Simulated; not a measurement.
Species: Md III. Configuration: [Rn] 5f13 (the NIST ground configuration). Calculated with a radial shooting solver on a logarithmic mesh with Libxc functionals: scalar-relativistic Kohn-Sham, TASK exchange with Perdew-Wang LDA correlation, spin-unpolarised, spherical densities, finite nucleus; meta-GGA in the generalised Kohn-Sham scheme; Fermi nuclear charge, rms radius 5.89 fm (estimated from 0.836 A^(1/3) + 0.57 fm).

Local quantities along the radius. ELF = 1/(1 + alpha^2) is the electron localisation function; alpha = (tau - tau_W)/tau_unif compares the Pauli kinetic energy density with that of the uniform gas. tau is taken from the large components.

r (bohr)	ELF	alpha
0.0008884	1.000	0.01823
0.001194	1.000	0.02194
0.001593	0.999	0.02733
0.002142	0.999	0.03605
0.002857	0.997	0.05032
0.003841	0.994	0.07703
0.005164	0.983	0.1308
0.006887	0.943	0.2450
0.00926	0.792	0.5130
0.01235	0.493	1.014
0.0166	0.335	1.408
0.02215	0.469	1.063
0.02978	0.704	0.6484
0.04003	0.725	0.6165
0.05339	0.474	1.054
0.07178	0.374	1.292
0.09574	0.645	0.7422
0.1287	0.630	0.7663
0.1717	0.324	1.445
0.2308	0.601	0.8156
0.3103	0.676	0.6918
0.4139	0.314	1.478
0.5565	0.537	0.9290
0.7422	0.604	0.8095
0.9979	0.454	1.096
1.331	0.510	0.9809
1.789	0.485	1.030
2.406	0.197	2.016
3.209	0.016	7.804
4.314	0.000	56.01

On this mesh the ELF has minima near r = 0.017, 0.062, 0.17, 0.41, 1.00 bohr, which separate the shells, and maxima near 0.034 (0.75), 0.11 (0.70), 0.27 (0.71), 0.64 (0.64), 1.5 (0.53).

Cost: the calculation behind this needed 0.19 s (wall time) on one thread of Intel Xeon Platinum 8375C. The host was shared, so the time is rough.
